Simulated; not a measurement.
Reactions of `CBBC`.

Program: an electronic-structure code. Geometries: PBE0-D4/def2-TZVP. ΔE: electronic, gas phase. CCSD(T)/CBS adds triple-zeta CCSD(T) − MP2 to the extrapolated MP2 energy (def2 sets, frozen cores). This one scheme is used for every species, atoms too. Double bonds are as drawn, so ΔE can hold a change between cis and trans. DFT in def2-TZVPP. Open shells (•) are unrestricted, without spin–orbit coupling. Spin–orbit coupling would lower the free atoms: a little for B, C. def2 core potentials past Kr. Bonds to Br, Ge, Te, Zr are less sure, by a few kJ/mol each and by 10 to 20 or more in all where they break to atoms, as the def2 sets lack core-valence functions. Scalar relativity is left out up to krypton. One conformer a species, not always the lowest.

```tsv
reaction	CCSD(T)/CBS(def2) (kJ/mol)
`CBBC` + H₂Te → `CB[TeH]` + `BC`	?
`CBBC` + `CCC` → `CBC(C)C` + `BC`	-7
`CBBC` + `[OH][Zr]([OH])([Cl])[c]1ccccc1` → `C[O][Zr]([OH])([Cl])[c]1ccccc1` + `BBC`	89
`CBBC` + `CC/C=C\Br` → `CB/C=C/Br` + `CBCC`	-72
`CBBC` + `N[SiH2][GeH3]` → `CBBN` + `C[SiH2][GeH3]`	-85
`CBBC` + CH₃OH → `CBBOC` + CH₄	?
`CBBC` + H₂ → `BBC` + CH₄	-23
`CBBC` + HCl → `CBCl` + `BC`	-114
`CBBC` + `[SiH3]N[SiH3]` → `CBN([SiH3])[SiH3]` + `BC`	-131
`CBBC` → 2 B• + 2 C• + 8 H•	?
```

(1) Fill in the missing values. (An estimate is asked.)

Largest T1 diagnostic: 0.015, for `C[O][Zr]([OH])([Cl])[c]1ccccc1`.

## Answers

(1) The program gave: `CBBC` + H₂Te → `CB[TeH]` + `BC`: -92.7 kJ/mol; `CBBC` + CH₃OH → `CBBOC` + CH₄: -134.2 kJ/mol; `CBBC` → 2 B• + 2 C• + 8 H•: +4428.1 kJ/mol.

Wall-clock times of runs on species here (2 to 20 atoms): PBE0-D4/def2-TZVPP single point (23 runs), 0.05 to 16 s each on 2 to 4 threads, plus one NVIDIA H100 GPU for 3 of the runs; PBE0-D4/def2-TZVP vibrational analysis (20 runs), 0.15 s to 4.8 min each on 2 to 4 threads, plus one NVIDIA H100 GPU for 2 of the runs. They ran on various AMD EPYC, Arm Neoverse and Intel Xeon processors (where recorded). Some hosts and some GPUs were shared with other jobs. The program was a development build.
